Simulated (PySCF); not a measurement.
(Me2Al-mu-PH2)2, C4H16Al2P2.
Structure used (PBE0-D3(BJ)/def2-SVP), in Å, numbered top down from 1:
```xyz
24
C4H16Al2P2 angstrom
Al     0.2321    1.0174    1.4963
C     -0.9563    2.5405    1.8555
C      1.7344    0.4423    2.6271
P     -1.0735   -0.9604    0.8164
Al    -0.2616   -1.0068   -1.5123
C      1.0119   -2.4891   -1.7233
C     -1.7313   -0.5565   -2.7368
P      0.9627    1.0321   -0.8592
H     -0.3869    3.4832    1.9193
H     -1.4837    2.4118    2.8161
H     -1.7245    2.6737    1.0762
H      1.3916    0.1799    3.6424
H      2.2586   -0.4388    2.2214
H      2.4813    1.2474    2.7325
H     -0.8351   -2.1318    1.5774
H     -2.4774   -0.8418    0.9688
H      0.4905   -3.4605   -1.7602
H      1.5845   -2.3899   -2.6612
H      1.7417   -2.5396   -0.8985
H     -2.3107    0.3179   -2.3978
H     -2.4367   -1.3995   -2.8318
H     -1.3563   -0.3288   -3.7489
H      2.3638    1.0000   -1.0677
H      0.6235    2.1969   -1.5917
```

The closed-shell ground state was solved at several levels (PySCF, density fitting, gas phase, non-relativistic).

```
                          level  basis functions  total energy (Eh)  HOMO (eV)  LUMO (eV)  gap (eV)  dipole (D)
B3LYP/pcSseg-1 (pcSseg-2 on Al)              282         -1329.7910      -6.76      -0.97      5.79        0.10
                B3LYP/def2-SVPD              304         -1329.3340      -6.76      -1.03      5.73        0.10
 PBE0/pcSseg-1 (pcSseg-2 on Al)              282         -1329.0029      -6.97      -0.85      6.12        0.10
```

**Question.** What might PBE/pcSseg-1 (pcSseg-2 on Al) (282 basis functions) give for the same quantities?

**Answer.** Total energy -1328.8618 Eh, HOMO -5.85 eV, LUMO -1.62 eV, gap 4.23 eV, dipole 0.09 D.

**Question.** Over all these levels, which gives the widest orbital gap and which the narrowest?

**Answer.** PBE0/pcSseg-1 (pcSseg-2 on Al) (global hybrid, 25 % exact exchange) has the widest, 6.12 eV, and PBE/pcSseg-1 (pcSseg-2 on Al) (GGA) the narrowest, 4.23 eV. The two share the basis. From the narrowest to the widest the HOMO moves by -1.12 eV and the LUMO by +0.77 eV.

**Question.** In the pcSseg-1 (pcSseg-2 on Al) basis, how does the gap go with the fixed share of exact exchange?

**Answer.** PBE (0 %) 4.23 eV; B3LYP (20 %) 5.79 eV; PBE0 (25 %) 6.12 eV. Each rise in the share widens the gap here.

**Question.** How far do the dipole and the HOMO energy spread over the levels?

**Answer.** The dipole runs from 0.09 to 0.10 D (mean 0.09 D) and the HOMO from -6.97 to -5.85 eV.

One conformer stands for the species.

Wall-clock times with 24 atoms in the input: B3LYP/pcSseg-1 Al:pcSseg-2 NMR shielding, 24 s; PBE0/pcSseg-1 Al:pcSseg-2 NMR shielding, 30 s; PBE/pcSseg-1 Al:pcSseg-2 NMR shielding, 32 s; TDDFT B3LYP/def2-SVPD, 45 s. They ran on 2 threads of AMD EPYC 9R45. Each time covers all that its run computed. The hosts were shared with other jobs, which can slow a run.
